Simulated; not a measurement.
The numbers below are computed, except where a source is named.
Nb5+, configuration [Kr].

Code: a radial shooting solver on a logarithmic mesh with Libxc functionals. Model: scalar-relativistic Kohn-Sham, LB94 model potential, spin-unpolarised, spherical densities, finite nucleus; Fermi nuclear charge, rms radius 4.324 fm.

Energy parts (eV):
part                   energy
kinetic            107275.155
electron-nucleus  -248257.550
Hartree             40362.517
(The LB94 potential has no energy functional, so no total or exchange-correlation energy is given.)

Orbitals (lengths in bohr, moments of r in powers of bohr; <r^-3> diverges for s and p1/2; r(max) is where P^2 peaks):
orbital  occ.  eigenvalue (eV)  <r^-3>   r(max)   <1/r>      <r^4>
1s          2        -18990.99       -  0.02348   42.44  7.916e-06
2s          2        -2731.297       -   0.1331   9.540   0.001472
2p          6        -2450.878    2371   0.1063   9.303   0.001052
3s          2        -518.7582       -   0.3961   3.241    0.07820
3p          6        -426.8003   385.0   0.3897   3.090    0.08650
3d         10        -276.1563   51.45   0.3331   2.871    0.09589
4s          2        -127.7470       -    1.012   1.219      2.987
4p          6        -102.6301   60.56    1.095   1.094      4.473
4d          0         -66.2471   5.483    1.323  0.8558      11.28
5s          0         -54.0781       -    2.285  0.5688      54.43
5p          0         -45.9800   17.14    2.532  0.5183      81.84
4f          0         -36.3360  0.2633    2.022  0.5101      59.86

The highest occupied level is 4p at -102.63 eV. The density falls to 0.001 e/bohr^3 at r = 2.73 bohr. The electron density at the nucleus is 8.407e+04 e/bohr^3 (large components only). Summed over all electrons, <r^2> = 17.40 bohr^2, which gives a Langevin (diamagnetic) susceptibility term of -13.8 x 10^-6 cm^3/mol.

Run time: the calculation behind this took 2.8 s of wall time on one thread (processor not recorded).
